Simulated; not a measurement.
Two isomers of C2H6OSi: A = `C1OC[SiH2]1`, B = `C[SiH]1CO1`.

Calculated with an electronic-structure code (gas phase, PBE0-D4/def2-TZVP geometries, no zero-point term in ΔE). CCSD(T)/CBS adds triple-zeta CCSD(T) − MP2 to the extrapolated MP2 energy (def2 sets, frozen cores). Functionals use def2-TZVPP.

(1) Which isomer does CCSD(T)/CBS put lower? Give the gap. (Estimate.)

(2) Give E(B) − E(A) in kJ/mol with CCSD(T)/def2-SVP, PBE0-D4, LDA (SPW92), MP2/def2-TZVPP, r2SCAN-D4, B2PLYP, PBE-D4. (An estimate is asked.)

(3) Does the order hold for the free energy at 298.15 K (harmonic terms from PBE0-D4)? (An estimate is asked.)

Largest T1 diagnostic: 0.013.

## Answers

(1) The calculation gave: B, by 130.6 kJ/mol.

(2) Computed: CCSD(T)/def2-SVP -104.9, PBE0-D4 -123.6, LDA (SPW92) -120.2, MP2/def2-TZVPP -137.6, r2SCAN-D4 -136.7, B2PLYP -132.2, PBE-D4 -125.1. None reverses the order clearly.

(3) The calculation gave: Yes: G(B) − G(A) = -128.2 kJ/mol. Modes under 60 cm⁻¹, often nearly free rotors, make the harmonic entropy too high.

From r2SCAN to r2SCAN0 (25 % exact exchange), in def2-TZVPP and without D4, E(B) − E(A) moves by +3.4 kJ/mol. Leaving LDA and LC-ωPBE aside and taking each functional with its dispersion term where it has one, the values, not all of them listed here, spread over 17.1 kJ/mol, from B97M-V to ωB97X-V. LDA lies +5.9 kJ/mol from PBE without D4.

Wall-clock times of runs on species here (10 atoms): PBE-D4/def2-TZVPP single point (2 runs), 2.8 to 3.2 s each; CCSD(T)/def2-SVP single point (2 runs), 3.5 s each; B97M-V/def2-TZVPP single point (2 runs), 12 s each; PBE0-D4/def2-TZVP vibrational analysis (2 runs), 2.3 to 2.7 min each. They ran on 2 threads of Arm Neoverse V1 or Arm Neoverse V2. The hosts were shared, and the program was a development build.
